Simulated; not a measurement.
Values are calculated unless marked as measured or tabulated.
The seaborgium ion Sg4+, configuration [Rn] 5f14 6d2.

Code: a radial shooting solver on a logarithmic mesh with Libxc functionals. Model: Dirac Kohn-Sham, PBE, spin-unpolarised, spherical densities, point nucleus; open shells fill j = l - 1/2 first.

Energy parts (eV):
| part | energy |
|---|---|
| total | -1110909.24 |
| kinetic | 1519738.94 |
| electron-nucleus | -3012477.55 |
| Hartree | 398949.61 |
| exchange-correlation | -17120.24 |

Orbitals (lengths in bohr, moments of r in powers of bohr; <r^-3> diverges for s and p1/2; r(max) is where P^2 peaks):
1s1/2: occ. 2; eigenvalue (eV) -165981.0; r(max) 0.006024; small-component weight 1.81e-01
2s1/2: occ. 2; eigenvalue (eV) -32876.05; r(max) 0.03827; small-component weight 4.39e-02
2p1/2: occ. 2; eigenvalue (eV) -31801.67; r(max) 0.02593; small-component weight 4.41e-02
2p3/2: occ. 4; eigenvalue (eV) -23805.19; <r^-3> 59880; r(max) 0.03693; small-component weight 3.45e-02
3s1/2: occ. 2; eigenvalue (eV) -8688.438; r(max) 0.1094; small-component weight 1.53e-02
3p1/2: occ. 2; eigenvalue (eV) -8208.749; r(max) 0.1004; small-component weight 1.53e-02
3p3/2: occ. 4; eigenvalue (eV) -6298.856; <r^-3> 15840; r(max) 0.1218; small-component weight 1.25e-02
3d3/2: occ. 4; eigenvalue (eV) -5600.717; <r^-3> 2858; r(max) 0.09255; small-component weight 1.24e-02
3d5/2: occ. 6; eigenvalue (eV) -5254.002; <r^-3> 1994; r(max) 0.09794; small-component weight 1.17e-02
4s1/2: occ. 2; eigenvalue (eV) -2425.286; r(max) 0.2425; small-component weight 5.86e-03
4p1/2: occ. 2; eigenvalue (eV) -2202.314; r(max) 0.2376; small-component weight 5.75e-03
4p3/2: occ. 4; eigenvalue (eV) -1670.464; <r^-3> 4516; r(max) 0.2774; small-component weight 4.66e-03
4d3/2: occ. 4; eigenvalue (eV) -1336.787; <r^-3> 788.2; r(max) 0.2636; small-component weight 4.44e-03
4d5/2: occ. 6; eigenvalue (eV) -1246.524; <r^-3> 531.7; r(max) 0.2742; small-component weight 4.20e-03
4f5/2: occ. 6; eigenvalue (eV) -807.2342; <r^-3> 141.7; r(max) 0.2262; small-component weight 3.85e-03
4f7/2: occ. 8; eigenvalue (eV) -781.3356; <r^-3> 129.7; r(max) 0.2307; small-component weight 3.76e-03
5s1/2: occ. 2; eigenvalue (eV) -618.3321; r(max) 0.4877; small-component weight 2.13e-03
5p1/2: occ. 2; eigenvalue (eV) -523.6700; r(max) 0.4956; small-component weight 2.01e-03
5p3/2: occ. 4; eigenvalue (eV) -378.7429; <r^-3> 1221; r(max) 0.5727; small-component weight 1.58e-03
5d3/2: occ. 4; eigenvalue (eV) -244.7706; <r^-3> 187.5; r(max) 0.5985; small-component weight 1.35e-03
5d5/2: occ. 6; eigenvalue (eV) -223.8044; <r^-3> 123.7; r(max) 0.6215; small-component weight 1.26e-03
6s1/2: occ. 2; eigenvalue (eV) -130.6161; r(max) 0.9980; small-component weight 5.61e-04
6p1/2: occ. 2; eigenvalue (eV) -100.0776; r(max) 1.066; small-component weight 4.70e-04
6p3/2: occ. 4; eigenvalue (eV) -74.2718; <r^-3> 203.8; r(max) 1.270; small-component weight 3.24e-04
5f5/2: occ. 6; eigenvalue (eV) -71.3964; <r^-3> 21.23; r(max) 0.6976; small-component weight 8.04e-04
5f7/2: occ. 8; eigenvalue (eV) -67.6803; <r^-3> 18.93; r(max) 0.7121; small-component weight 7.68e-04
6d3/2: occ. 2; eigenvalue (eV) -41.0457; <r^-3> 19.25; r(max) 1.580; small-component weight 1.82e-04
6d5/2: occ. 0; eigenvalue (eV) -38.9414; <r^-3> 12.34; r(max) 1.660; small-component weight 1.65e-04

The highest occupied level is 6d3/2 at -41.046 eV. The density falls to 0.001 e/bohr^3 at r = 3.34 bohr. Summed over all electrons, <r^2> = 45.58 bohr^2, which gives a Langevin (diamagnetic) susceptibility term of -36.1 x 10^-6 cm^3/mol.

Run time: the calculation behind this needed 0.25 s on one thread (processor not recorded).
